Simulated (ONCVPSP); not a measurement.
**Pseudopotential generation for protactinium: ONCV, revPBE, scalar-relativistic.**

* Element: protactinium
* Generator: ONCVPSP 4.0.1
* Type: optimised norm-conserving Vanderbilt (ONCV)
* Functional: revPBE
* Relativity: scalar-relativistic
* Frozen core: [Xe] 4f14 5d10
* Valence charge: 13
* Reference configuration: 5f2 6s2 6p6 6d1 7s2
* Partial waves: 6s+7s: rc 2.60 bohr, ncon 3, nbas 8, qcut 4.4 1/bohr, 3 projectors, debl 1.1 Ha; 6p: rc 2.55 bohr, ncon 4, nbas 7, qcut 4.7 1/bohr, 2 projectors, debl 1.6 Ha; 6d: rc 4.00 bohr, ncon 4, nbas 8, qcut 3.1 1/bohr, 2 projectors, debl 3.8 Ha; 5f: rc 1.25 bohr, ncon 4, nbas 8, qcut 9.7 1/bohr, 2 projectors, debl 1.5 Ha
* Local potential: polynomial inside 0.85 bohr (lpopt 5, dvloc0 1 Ha)
* Core correction: polynomial model core, fcfact 0.6

Task: Estimate the cutoffs (Ha) at which the residual kinetic energy of the hardest occupied pseudo-wave falls to 1 and 0.1 mHa per electron.

Result: 48 Ha and 152 Ha.

Task: Does the potential have ghost states?

Result: Ghosts flagged at negative energy: s at -426.1 eV, p at -281.6 eV, d at -145.8 eV; GHOST(+) flagged for d at 89.8 eV, s at 94.4 eV. A true bound ghost makes a file unfit for plane-wave use.

Task: Which valence shell sets the plane-wave cutoff?

Result: 5f: 48 Ha for 1 mHa per electron, against 8 Ha for 6p.

Its largest configuration-test error is -85 meV (5f2 6s2 6p6 6d1 7s0). 1 of 4 tests not solved or not reliable.

Run time: the ONCVPSP run behind this took 5.4 s of wall time on one thread (processor not recorded).
